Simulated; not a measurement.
A set of 12 reactions (ligand exchange), with CCSD(T)/CBS values in kJ/mol:

| reaction | ΔE |
| --- | --- |
| `[F][In]([Cl])[Cl]` + `O[SiH3]` → `[SiH3][O][In]([Cl])[Cl]` + H–F | 1.3 |
| `O[SiH](O)[Si](F)(F)F` + `[OH][GeH2][OH]` → `[OH][GeH2][O][SiH](O)O` + `F[SiH](F)F` | -177.2 |
| `[CH3][InH][CH2][SiH3]` + HBr → `[CH3][InH][Br]` + `C[SiH3]` | -163.6 |
| `C#C[SiH2]C(=O)O` + NH₃ → `N[SiH2]C(=O)O` + `C#C` | -15.8 |
| `CN[SiH2]Cl` + `C=N` → `C=N[SiH2]NC` + HCl | 66.8 |
| `C[S][Al]([NH2])[F]` + `N[SiH3]` → `[NH2][Al]([F])[NH][SiH3]` + CH₃SH | 1.1 |
| `C[Si](C)(O)P` + HCl → `C[Si](C)(O)Cl` + PH₃ | -101.4 |
| `N[SiH2]S[SiH](N)O` + HCl → `N[SiH2]S[SiH](N)Cl` + H₂O | 7.7 |
| `[F][In]([F])[Br]` + `OCC(F)(F)F` → `[F][In]([F])[O]CC(F)(F)F` + HBr | 93.1 |
| `OB(O)Br` + `CNC` → `CN(C)B(O)Br` + H₂O | -2.6 |
| `CCB(S)Br` + HCl → `CCB(S)Cl` + HBr | -3.4 |
| `N[SiH](C=O)CO` + `[AsH3]` → `N[SiH]([AsH2])C=O` + CH₃OH | -45.9 |

Calculated with an electronic-structure code (gas phase, PBE0-D4/def2-TZVP geometries, no zero-point term in ΔE). CCSD(T)/CBS is the MP2 limit (def2-TZVPP, def2-QZVPP) plus CCSD(T) − MP2 in def2-TZVPP, frozen cores. This one scheme is used for every species. Functionals use def2-TZVPP. B3LYP here is the variant with VWN-RPA as its local correlation; programs differ in this. def2 core potentials past Kr. For As, Br, Ge, In outer-core shells are correlated without core-valence functions, which leaves a few kJ/mol of doubt a bond. Scalar relativity is left out up to krypton. One conformer a species, not always the lowest. Close contacts that the SMILES don't draw, and that count in the energies: F···In 2.52 Å in `[F][In]([F])[O]CC(F)(F)F`.

Question: Give the mean, mean absolute and largest difference (level minus CCSD(T)/CBS, kJ/mol) for: PBE-D4, PBE0-D4, B3LYP-D4, ωB97X-V, ωB97M-V, PBE, B3LYP, SCS-MP2/def2-TZVPP, HF/def2-QZVPP, MP2/def2-QZVPP, SCS-MP2/def2-QZVPP, HF/CBS(def2), MP2/CBS(def2), CCSD/CBS(def2). (Estimate.)

Answer: The calculation gave: 
```csv
level,mean,mean absolute,largest
PBE-D4,6.2,8.0,33.3
PBE0-D4,4.2,6.9,20.0
B3LYP-D4,2.0,4.9,12.6
ωB97X-V,2.2,5.2,13.7
ωB97M-V,1.3,4.4,12.6
PBE,7.6,9.9,34.9
B3LYP,4.3,9.1,20.8
SCS-MP2/def2-TZVPP,-0.5,3.1,-9.1
HF/def2-QZVPP,-0.4,15.3,-33.0
MP2/def2-QZVPP,-1.5,2.7,-8.3
SCS-MP2/def2-QZVPP,-0.9,2.1,-7.6
HF/CBS(def2),-0.4,15.3,-32.9
MP2/CBS(def2),-1.7,3.2,-6.3
CCSD/CBS(def2),0.0,2.1,4.6
```

The largest T1 diagnostic in the set is 0.016, for `C#C[SiH2]C(=O)O` (customary mark 0.02).

CCSD(T)/CBS is a level of theory with its own doubt, and the functionals carry their triple-zeta basis error, so these figures describe this set and don't rank the functionals.

Wall times of runs on species here (2 to 14 atoms): PBE-D4/def2-TZVPP single point (42 runs), 0.2 to 39 s each on 2 to 4 threads, plus one NVIDIA H100 GPU for 7 of the runs; B97M-V/def2-TZVPP single point (31 runs), 0.45 to 14 s each on 2 to 4 threads, plus one NVIDIA H100 GPU for one of the runs; MP2/def2-QZVPP single point (29 runs), 4.3 to 39 s each on 2 to 4 threads, plus one NVIDIA H100 GPU for 7 of the runs; PBE0-D4/def2-TZVP vibrational analysis (31 runs), 0.8 s to 3.9 min each on 2 to 4 threads, plus one NVIDIA H100 GPU for one of the runs. They ran on various AMD EPYC, Arm Neoverse and Intel Xeon processors (where recorded). Some hosts and some GPUs were shared, and the program was a development build.
